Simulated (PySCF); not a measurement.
C₄H₂F₂O₂, SMILES C1(F)OCC(C=1F)=O. Atoms are numbered in the order given.

```xyz
10

O     -0.2991     2.3990     0.0000
C      0.0512     1.2414     0.0000
C      1.5087     0.7416     0.0000
O      1.4445    -0.7038     0.0000
C      0.1569    -1.0260     0.0000
F     -0.0891    -2.3043     0.0000
C     -0.7239     0.0089     0.0000
F     -2.0468    -0.0842     0.0000
H      2.0509     1.0692     0.8989
H      2.0509     1.0692    -0.8989
```
Charge 0, spin multiplicity 1.

Coordinates come from a B3LYP-D3(BJ)/def2-SVP optimisation. This is a generated structure with no PubChem entry under its InChIKey; it may be hypothetical. Other conformers were not sampled.

Method: PBE/def2-TZVP in PySCF.

ESP charges are fitted to the potential on shells at 1.4 to 2.0 van der Waals radii. Atomic charges (e):

```csv
atom,meta-Löwdin,Mulliken,Löwdin,ESP fit,IAO
O1,-0.41,-0.26,0.14,…,-0.41
C2,0.29,0.04,-0.37,0.44,0.30
C3,-0.07,-0.03,-0.20,…,-0.13
O4,-0.27,-0.16,0.31,…,-0.29
C5,0.44,0.25,-0.42,…,0.46
F6,-0.18,-0.09,0.30,-0.09,-0.19
C7,0.11,0.10,-0.30,-0.03,0.11
F8,-0.22,-0.14,0.24,-0.11,-0.23
H9,0.16,0.14,0.15,0.19,0.19
H10,0.16,0.14,0.15,0.19,0.19
```

Q: Fill in the missing entries. (The exact figures need the calculation; the answer reports its results.)

A: 
- O1, ESP fit: -0.45
- C3, ESP fit: -0.29
- O4, ESP fit: -0.20
- C5, ESP fit: 0.35

Q: Give the Mayer and Wiberg (Löwdin basis) orders of the bonds. (The exact figures need the calculation; the answer reports its results.)

A: 
```json
[
 {"bond": "O1–C2", "Mayer": "2.08", "Wiberg": "2.64"},
 {"bond": "C2–C3", "Mayer": "0.97", "Wiberg": "1.12"},
 {"bond": "C3–O4", "Mayer": "0.91", "Wiberg": "1.30"},
 {"bond": "O4–C5", "Mayer": "1.20", "Wiberg": "1.68"},
 {"bond": "C5–F6", "Mayer": "1.21", "Wiberg": "1.88"},
 {"bond": "C2–C7", "Mayer": "1.09", "Wiberg": "1.26"},
 {"bond": "C5–C7", "Mayer": "1.51", "Wiberg": "1.63"},
 {"bond": "C7–F8", "Mayer": "1.14", "Wiberg": "1.79"},
 {"bond": "C3–H9", "Mayer": "0.93", "Wiberg": "0.86"},
 {"bond": "C3–H10", "Mayer": "0.93", "Wiberg": "0.86"}
]
```
